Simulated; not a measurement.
Species: Mt. Configuration: [Hg] 5f14 6p5.75 6d7 7s2 6f0.25 (fractional occupations, a model configuration).

Calculated with a radial shooting solver on a logarithmic mesh with Libxc functionals: Dirac Kohn-Sham, LDA (Slater exchange, Perdew-Wang correlation), spin-unpolarised, spherical densities, point nucleus; open shells are shared between the two j in proportion to 2j + 1.

Energy parts (eV):
part                       energy
total                 -1198541.74
kinetic                1691880.56
electron-nucleus      -3303574.64
Hartree                 430711.75
exchange-correlation    -17559.41

Orbitals (lengths in bohr, moments of r in powers of bohr; r(max) is where P^2 peaks):
orbital      occ.  eigenvalue (eV)      <r^2>    r(max)  small-component weight
1s1/2           2        -178808.5  0.0001533  0.005610                1.94e-01
2s1/2           2        -35853.88   0.002193   0.03631                4.76e-02
2p1/2           2        -34706.67   0.001440   0.02421                4.77e-02
2p3/2           4        -25379.48   0.002592   0.03573                3.66e-02
3s1/2           2        -9521.673    0.01446    0.1043                1.66e-02
3p1/2           2        -9011.578    0.01275   0.09540                1.66e-02
3p3/2           4        -6769.485    0.01875    0.1178                1.33e-02
3d3/2           4        -6039.696    0.01376   0.08923                1.32e-02
3d5/2           6        -5645.217    0.01528   0.09478                1.25e-02
4s1/2           2        -2672.052    0.06528    0.2311                6.42e-03
4p1/2           2        -2433.946    0.06383    0.2261                6.31e-03
4p3/2           4        -1802.138    0.08838    0.2675                5.03e-03
4d3/2           4        -1450.621    0.08431    0.2535                4.81e-03
4d5/2           6        -1346.200    0.09136    0.2643                4.54e-03
4f5/2           6        -883.6064    0.07911    0.2167                4.19e-03
4f7/2           8        -853.2410    0.08224    0.2213                4.08e-03
5s1/2           2        -671.9576     0.2553    0.4623                2.39e-03
5p1/2           2        -569.1309     0.2676    0.4686                2.27e-03
5p3/2           4        -391.6496     0.3690    0.5477                1.76e-03
5d3/2           4        -247.4825     0.4233    0.5690                1.52e-03
5d5/2           6        -222.1419     0.4607    0.5919                1.41e-03
6s1/2           2        -115.3249      1.110    0.9309                6.68e-04
6p1/2     1.91667         -80.4960      1.302    0.9864                5.71e-04
5f5/2           6         -54.9029     0.6906    0.6496                9.70e-04
5f7/2           8         -49.9744     0.7271    0.6631                9.28e-04
6p3/2     3.83333         -46.5207      1.971     1.188                3.81e-04
7s1/2           2         -10.3165      7.781     2.243                9.21e-05
6d3/2         2.8          -9.7894      4.013     1.476                1.93e-04
6d5/2         4.2          -7.4704      4.802     1.574                1.63e-04
6f5/2    0.107143          -0.1829       1648     38.37                1.65e-07
6f7/2    0.142857          -0.1829       1648     38.37                1.65e-07

The highest occupied level is 6f7/2 at -0.183 eV. The density falls to 0.001 e/bohr^3 at r = 4.45 bohr.

The run behind this took 0.31 s on one thread (processor not recorded).
